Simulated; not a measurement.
Reactions of CH7ClSSi2, SMILES `S[SiH2][SiH2]CCl`.

Isolated molecules relaxed with PBE0-D4/def2-TZVP; ΔE leaves out vibrations. CCSD(T)/CBS is the MP2 limit (def2-TZVPP, def2-QZVPP) plus CCSD(T) − MP2 in def2-TZVPP, frozen cores. def2 core potentials past Kr. For Ge, I, Sn outer-core shells are correlated without core-valence functions, which leaves a few kJ/mol of doubt a bond. Scalar relativity is left out up to krypton. Each species was taken in one conformer, which may not be the lowest.

Q: Order these by ΔE at CCSD(T)/CBS, lowest first. (Best estimate.)
A. `S[SiH2][SiH2]CCl` + `OC[CH2][SnH3]` → `ClC[SiH2][SnH3]` + `OCC[SiH2]S`
B. `S[SiH2][SiH2]CCl` + `[GeH3][I]` → `S[SiH2][SiH2][GeH3]` + `ClCI`
C. `S[SiH2][SiH2]CCl` + `C=[N][GeH3]` → `ClC[SiH2][GeH3]` + `C=N[SiH2]S`
D. `S[SiH2][SiH2]CCl` + `CSB(C)C` → `CS[SiH2][SiH2]S` + `CB(C)CCl`
E. `S[SiH2][SiH2]CCl` + `C#CB(C)C` → `C[SiH2][SiH2]S` + `C#CB(C)CCl`
F. `S[SiH2][SiH2]CCl` + `CN(C)[SiH3]` → `[SiH3][SiH2]CCl` + `CN(C)[SiH2]S`

A: C (-15.0 kcal/mol), A (-12.7 kcal/mol), F (-4.7 kcal/mol), E (-2.1 kcal/mol), D (+3.6 kcal/mol), B (+23.6 kcal/mol).

Largest T1 diagnostic: 0.013, for `C=[N][GeH3]`.

Wall-clock times of runs on species here (5 to 14 atoms): PBE0-D4/def2-TZVPP single point (19 runs), 0.85 to 10 s each; CCSD(T)/def2-TZVPP single point (19 runs), 8 s to 15 min each. They ran on 2 to 4 threads of various Arm Neoverse and Intel Xeon processors (where recorded). Some hosts were shared, and the program was a development build.
